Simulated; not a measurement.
Values are calculated unless marked as measured or tabulated.
Coulomb parameter of the 5f shell of the mendelevium ion Md+ in the model configuration [Rn] 5f12 6d1 7s1, as a second difference U = [E(n + 0.5) + E(n - 0.5) - 2 E(n)] / (0.5)^2 with all orbitals relaxed. "Bare": the charge of the atom changes with n. "Screened": the 6d shell takes up the change at fixed total charge, which measures U(5f,5f) + U(6d,6d) - 2 U(5f,6d). Code: a radial shooting solver on a logarithmic mesh with Libxc functionals. Model: Dirac Kohn-Sham, PBEsol, spin-unpolarised, spherical densities, finite nucleus; open shells are shared between the two j in proportion to 2j + 1; Fermi nuclear charge, rms radius 5.89 fm (estimated from 0.836 A^(1/3) + 0.57 fm).

| case | configuration | E - E(n) (eV) |
|---|---|---|
| start | [Rn] 5f12 6d1 7s1 | 0.000 |
| bare +0.5 | [Rn] 5f12.5 6d1 7s1 | -6.852 |
| bare -0.5 | [Rn] 5f11.5 6d1 7s1 | 10.177 |
| screened +0.5 | [Rn] 5f12.5 6d0.5 7s1 | -4.237 |
| screened -0.5 | [Rn] 5f11.5 6d1.5 7s1 | 5.091 |

U(bare) = 13.298 eV, U(screened by 6d) = 3.414 eV, against the Slater integral F0(5f,5f) = 23.347 eV with frozen orbitals.

Run times: 5 timed runs behind this needed 0.24 s of wall time each, on one thread (processor not recorded).
